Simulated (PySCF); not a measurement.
**Spin-Hamiltonian simulation**

Molecule: Cu(py)(OH), C5H6CuNO.

Bonds: Cu1-N2 1.892 Å, Cu1-O13 1.775 Å, N2-C3 1.343 Å, N2-C7 1.344 Å, C3-C4 1.389 Å, C4-C5 1.393 Å, C5-C6 1.393 Å, C6-C7 1.389 Å. C3 carries H8; C4 carries H9; C5 carries H10; C6 carries H11; C7 carries H12; O13 carries H14.

Computed data (PySCF): PBE0-D3(BJ)/def2-SVP structure, J couplings at PBE/pcJ-1 (pcSseg-1 on Cu) (spin–dipole term only in couplings to heteroatoms), B3LYP/pcSseg-1 (pcSseg-2 on Cu) with gauge-including orbitals. Single conformer, one averaged value for each set of equivalent atoms, in vacuum, relativity neglected.

δ = σ(ref) − σ, references computed at the same level: TMS for ¹H (31.38 ppm).

Shifts (ppm): H8/H12 8.61, H9/H11 7.25, H10 7.63.
Couplings (Hz): H8–H9, H11–H12: 5.9; H8–H10, H10–H12: 1.6; H8–H11, H9–H12: 0.7; H9–H10, H10–H11: 7.9; H9–H11: 1.4.

The 5-spin Hamiltonian (Zeeman plus full scalar coupling among like nuclei) was diagonalised exactly; lines are Lorentzian, 0.5 Hz wide, and the maxima above 3 % are listed with the tallest set to 100.

Problem. Give the ¹H peak list of this spin system at 60 MHz.

Solution. 
δ in ppm (height): 8.693 (20), 8.680 (56), 8.652 (100), 8.639 (63), 8.600 (44), 8.572 (69), 8.556 (84), 8.544 (75), 7.808 (8), 7.780 (15), 7.752 (8), 7.704 (11), 7.657 (40), 7.646 (40), 7.603 (15), 7.553 (31), 7.524 (54), 7.494 (25), 7.362 (71), 7.348 (51), 7.333 (67), 7.269 (56), 7.253 (54), 7.243 (72), 7.230 (35), 7.209 (24), 7.200 (22), 7.147 (24), 7.133 (24), 7.117 (21), 7.104 (20)

Problem. And at 800 MHz?

Solution. 
Hz from δ = 0 (height): 6892.2 (75), 6890.6 (100), 6889.2 (40), 6886.9 (41), 6885.5 (92), 6883.9 (82), 6113.6 (14), 6112.0 (28), 6110.4 (14), 6105.7 (26), 6104.1 (58), 6102.5 (26), 6097.8 (16), 6096.2 (31), 6094.6 (16), 5807.2 (76), 5805.9 (40), 5801.9 (41), 5800.6 (78), 5799.3 (77), 5798.0 (38), 5794.0 (37), 5792.7 (73)

Problem. Among coupled protons with different shifts, which pair is furthest from first order, and how does the field change that?

Solution. H9 and H10: Δν/J is about 2.9 at 60 MHz (strongly coupled) and 38.5 at 800 MHz (close to first order). J in Hz doesn't depend on the field, while Δν in Hz grows in proportion to it. The system also holds chemically equivalent protons that couple differently to a partner (AA′BB′ or AA′XX′ type), and that part stays second order at any field.

Exchangeable OH/NH protons stand at their gas-phase positions; hydrogen bonding in a real sample shifts them, mostly to higher δ.

Wall time of the runs with 14 atoms in the input: B3LYP/pcSseg-1 Cu:pcSseg-2 NMR shielding, 1.8 min; PBE/pcJ-1 Cu:pcSseg-1 indirect spin-spin coupling, 6.5 min. They ran on one thread of Intel Xeon at 2.5 GHz. The times give a sense of scale, and aren't a controlled comparison. The hosts were shared with other jobs.
